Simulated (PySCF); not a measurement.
**$^{29}$Si chemical shifts**

- coordinates at the GFN2-xTB level
- σ from GIAO-PBE0/pcSseg-1
- program: PySCF 2.14.0 with density-fitted response routines
- in vacuum, fast rotation and ring inversion assumed for equivalent nuclei, non-relativistic, single conformer

Shieldings were converted by a linear fit to measured shifts: $^{29}$Si: δ = 279.94 − 0.822σ (rms 8.9 ppm, 72 shifts, 25.8 ppm with the 6 outliers that the fit left out vs TMS, solution or neat liquid). A few per cent of atoms miss by over 2 rms, more outside the fitted compound classes.

(1) Give the $^{29}$Si shifts of `C=N[SiH2][C@@H](F)CC`, `C=N[Si@@H](CC)CF`, `N[SiH](N)N([SiH3])[SiH2]NC=O`, `C[C@H](CO)O[SiH2]CF`.

(2) Match the shifts -1.7, -15.9, -25.4, -35.3 ppm to `C[SiH2]N1CC(F)C1`, `F[SiH2]NC1CCC1`, `S[SiH]1OCCO1`, `C=C(C)[Si@@H](F)NC`.

Answers

(1) 
```
                                                        compound                      environment  δ (ppm)
                                            C=N[SiH2][C@@H](F)CC      silicon bonded to C, N, 2 H    -39.8
                                                C=N[Si@@H](CC)CF      silicon bonded to 2 C, N, H    -23.8
[NH2:1][SiH:2]([NH2:3])[N:4]([SiH3:5])[SiH2:6][NH:7][CH:8]=[O:9]    Si2: silicon bonded to 3 N, H    -34.4
[NH2:1][SiH:2]([NH2:3])[N:4]([SiH3:5])[SiH2:6][NH:7][CH:8]=[O:9]  Si6: silicon bonded to 2 N, 2 H    -45.3
[NH2:1][SiH:2]([NH2:3])[N:4]([SiH3:5])[SiH2:6][NH:7][CH:8]=[O:9]    Si5: silicon bonded to N, 3 H    -60.2
                                             C[C@H](CO)O[SiH2]CF      silicon bonded to C, O, 2 H    -39.6
```

(2) -1.7: S[SiH]1OCCO1 (silicon bonded to 2 O, S, H, in a 5-membered ring); -15.9: C=C(C)[Si@@H](F)NC (silicon bonded to C, F, N, H); -25.4: F[SiH2]NC1CCC1 (silicon bonded to F, N, 2 H); -35.3: C[SiH2]N1CC(F)C1 (silicon bonded to C, N, 2 H).

Timing: 8 timed runs behind this (PBE0/pcSseg-1 NMR shielding; inputs of 12 to 21 atoms) took 21 to 77 s of wall time each (median 66 s), on one thread of various Arm Neoverse and Intel Xeon processors. The hosts were shared with other jobs, which can slow a run.
